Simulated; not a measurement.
Neutral manganese, 25 electrons, occupied as [Ar] 3d5 4s2.

All-electron calculation, Dirac Kohn-Sham, PBEsol, spin-unpolarised, spherical densities, finite nucleus; open shells are shared between the two j in proportion to 2j + 1; Fermi nuclear charge, rms radius 3.7057 fm. Program: a radial shooting solver on a logarithmic mesh with Libxc functionals.

Energy parts (hartree):
| part | energy |
|---|---|
| total | -1157.18128 |
| kinetic | 1171.86080 |
| electron-nucleus | -2765.81648 |
| Hartree | 487.57191 |
| exchange-correlation | -50.79751 |

Orbitals (lengths in bohr, moments of r in powers of bohr; r(90%) holds 90 % of the orbital's charge):
[
 {"orbital": "1s1/2", "occ.": "2", "eigenvalue (hartree)": "-235.9778", "<1/r>": "24.91", "r(90%)": "0.109", "small-component weight": "8.06e-03"},
 {"orbital": "2s1/2", "occ.": "2", "eigenvalue (hartree)": "-27.30119", "<1/r>": "5.318", "r(90%)": "0.434", "small-component weight": "1.46e-03"},
 {"orbital": "2p1/2", "occ.": "2", "eigenvalue (hartree)": "-23.39207", "<1/r>": "5.263", "r(90%)": "0.403", "small-component weight": "1.44e-03"},
 {"orbital": "2p3/2", "occ.": "4", "eigenvalue (hartree)": "-23.00940", "<1/r>": "5.177", "r(90%)": "0.407", "small-component weight": "1.42e-03"},
 {"orbital": "3s1/2", "occ.": "2", "eigenvalue (hartree)": "-3.14668", "<1/r>": "1.664", "r(90%)": "1.28", "small-component weight": "3.15e-04"},
 {"orbital": "3p1/2", "occ.": "2", "eigenvalue (hartree)": "-2.03308", "<1/r>": "1.536", "r(90%)": "1.39", "small-component weight": "2.77e-04"},
 {"orbital": "3p3/2", "occ.": "4", "eigenvalue (hartree)": "-1.98631", "<1/r>": "1.516", "r(90%)": "1.40", "small-component weight": "2.73e-04"},
 {"orbital": "3d3/2", "occ.": "2", "eigenvalue (hartree)": "-0.25231", "<1/r>": "1.130", "r(90%)": "2.16", "small-component weight": "1.65e-04"},
 {"orbital": "3d5/2", "occ.": "3", "eigenvalue (hartree)": "-0.24797", "<1/r>": "1.124", "r(90%)": "2.17", "small-component weight": "1.64e-04"},
 {"orbital": "4s1/2", "occ.": "2", "eigenvalue (hartree)": "-0.18832", "<1/r>": "0.4227", "r(90%)": "4.69", "small-component weight": "2.87e-05"},
 {"orbital": "4p1/2", "occ.": "0", "eigenvalue (hartree)": "-0.05053", "<1/r>": "0.2933", "r(90%)": "7.08", "small-component weight": "1.38e-05"},
 {"orbital": "4p3/2", "occ.": "0", "eigenvalue (hartree)": "-0.04902", "<1/r>": "0.2897", "r(90%)": "7.17", "small-component weight": "1.35e-05"}
]

The highest occupied level is 4s1/2 at -5.124 eV. The density falls to 0.001 e/bohr^3 at r = 4.54 bohr.

The run behind this needed 0.1 s of wall time on one thread (processor not recorded).
